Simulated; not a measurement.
The moscovium ion Mc2+, 113 electrons, occupied as [Rn] 5f14 6d10 7s1 7p(1/2: 2, 3/2: 0) (not the ground configuration). Method: Dirac Kohn-Sham, BLYP, spin-unpolarised, spherical densities, finite nucleus; Fermi nuclear charge, rms radius 6.1 fm (estimated from 0.836 A^(1/3) + 0.57 fm); computed with a radial shooting solver on a logarithmic mesh with Libxc functionals.

Radial electron density D(r) = 4 pi r^2 rho(r):

```
   r/bohr * D(r) (the largest magnitude, 239, reaches the edge; | marks zero)
0.0006029 |           *
0.0007019 |             *
0.0008236 |                *
0.0009665 |                   *
 0.001134 |                      *
 0.001331 |                         *
 0.001562 |                             *
 0.001818 |                                *
 0.002134 |                                    *
 0.002504 |                                        *
 0.002939 |                                           *
 0.003449 |                                              *
 0.004047 |                                                *
 0.004711 |                                                 *
 0.005529 |                                                 *
 0.006488 |                                                *
 0.007614 |                                              *
 0.008935 |                                           *
  0.01049 |                                         *
  0.01221 |                                        *
  0.01432 |                                        *
  0.01681 |                                          *
  0.01973 |                                              *
  0.02315 |                                                  *
  0.02695 |                                                     *
  0.03163 |                                                     *
  0.03711 |                                                  *
  0.04355 |                                              *
  0.05111 |                                            *
  0.05998 |                                              *
  0.06982 |                                                  *
  0.08194 |                                                      *
  0.09616 |                                                    *
   0.1128 |                                              *
   0.1324 |                                       *
   0.1554 |                                      *
   0.1809 |                                         *
   0.2123 |                                          *
   0.2491 |                                    *
   0.2924 |                          *
   0.3431 |                   *
   0.3994 |                 *
   0.4687 |                  *
     0.55 |                *
   0.6455 |             *
   0.7575 |         *
   0.8889 |      *
    1.035 |     *
    1.214 |   *
    1.425 |  *
    1.672 | *
    1.962 |*
    2.303 |*
    2.681 *
    3.146 *
    3.692 *
    4.333 *
    5.085 *
    5.967 *
    6.946 *
```

D(r) has 5 maxima, at r = 0.00514, 0.0292, 0.0853, 0.202, 0.465 bohr, and minima at 0.0129, 0.0515, 0.147, 0.393 bohr, inside which lie 2.30, 10.47, 30.24, 63.62 electrons.

Run time: the calculation behind this took 0.17 s (wall time) on one thread (processor not recorded).
